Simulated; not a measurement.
Reactions of C$_{2}$H$_{9}$BSi$_{2}$ (`CBC1[SiH2][SiH2]1`).

Program: an electronic-structure code. Geometries: PBE0-D4/def2-TZVP. ΔE: electronic, gas phase. CCSD(T)/CBS is the MP2 limit (def2-TZVPP, def2-QZVPP) plus CCSD(T) − MP2 in def2-TZVPP, frozen cores. This one scheme is used for every species. For Br, Sc outer-core shells are correlated without core-valence functions, which leaves a few kJ/mol of doubt a bond. Scalar relativity is left out up to krypton. Each species was taken in one conformer, which may not be the lowest.

Order these by ΔE at CCSD(T)/CBS, lowest first. (Best estimate.)
A. `CBC1[SiH2][SiH2]1` + `CN([SiH3])[SiH3]` → `CBN([SiH3])[SiH3]` + `CC1[SiH2][SiH2]1`
B. `CBC1[SiH2][SiH2]1` + `BC(=C)Br` → `C=C(Br)BC` + `BC1[SiH2][SiH2]1`
C. `CBC1[SiH2][SiH2]1` + `FBC[SiH3]` → `CBBF` + `[SiH3]CC1[SiH2][SiH2]1`
D. `CBC1[SiH2][SiH2]1` + `[OH][Zn][SH]` → `C[S][Zn][OH]` + `BC1[SiH2][SiH2]1`
E. `CBC1[SiH2][SiH2]1` + `[OH][Sc]([Cl])[Cl]` → `C[O][Sc]([Cl])[Cl]` + `BC1[SiH2][SiH2]1`
F. `CBC1[SiH2][SiH2]1` + `CCl` → `CBCl` + `CC1[SiH2][SiH2]1`
G. `CBC1[SiH2][SiH2]1` + `CB[SiH2]C` → `CB[SiH2]BC` + `CC1[SiH2][SiH2]1`

A (-0.95 eV), F (-0.61 eV), B (-0.10 eV), D (+0.76 eV), E (+0.96 eV), G (+1.24 eV), C (+1.72 eV).

Largest T1 diagnostic: 0.016, for `[OH][Zn][SH]`.

Wall times of runs on species here: PBE0-D4/def2-TZVP vibrational analysis (13 runs), 16 s to 3.6 min each. They ran on 2 to 4 threads of various AMD EPYC, Arm Neoverse and Intel Xeon processors (where recorded), plus one NVIDIA H100 GPU for one of the runs. Some shared hosts and GPUs; development build.
